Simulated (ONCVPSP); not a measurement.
Sn: ONCV pseudisation with Wu-Cohen, scalar-relativistic reference atom.

```
Element                 : Sn (Z = 50)
Generator               : ONCVPSP 4.0.1
Type                    : optimised norm-conserving Vanderbilt (ONCV)
Functional              : Wu-Cohen
Relativity              : scalar-relativistic
Frozen core             : [Kr]
Valence charge          : 14
Reference configuration : 4d10 5s2 5p2
Partial waves           : 5s: rc 1.95 bohr, ncon 4, nbas 7, qcut 2.7 1/bohr, 2 projectors, debl 1.3 Ha; 5p: rc 2.70 bohr, ncon 3, nbas 6, qcut 3.6 1/bohr, 2 projectors, debl 2.4 Ha; 4d: rc 1.20 bohr, ncon 3, nbas 8, qcut 15.2 1/bohr, 2 projectors, debl 2.2 Ha
Local potential         : polynomial inside 0.95 bohr (lpopt 5, dvloc0 4 Ha)
Core correction         : Teter function, fcfact 3, rcfact 1.05
```

**Question.** Estimate the cutoffs (Ha) at which the residual kinetic energy of the hardest occupied pseudo-wave falls to 1 and 0.1 mHa per electron.

**Answer.** 46 Ha and 54 Ha.

**Question.** Does the potential have ghost states?

**Answer.** Ghosts flagged at negative energy: s at -169.1 eV, p at -16.1 eV; no localised positive-energy state flagged. A true bound ghost makes a file unfit for plane-wave use.

**Question.** Which valence shell sets the plane-wave cutoff?

**Answer.** 4d: 46 Ha for 1 mHa per electron, against 21 Ha for 5s.

**Question.** Tests: 4d10 5s2 5p1; 4d10 5s2 5p0; 4d10 5s1 5p0; 4d10 5s2 5p1.5. Which has the largest error in its energy relative to the reference configuration, and how large is it?

**Answer.** 4d10 5s1 5p0, with -56 meV (all-electron minus pseudo) on +51.94 eV.

The ONCVPSP run behind this took 4.6 s on one thread (processor not recorded).
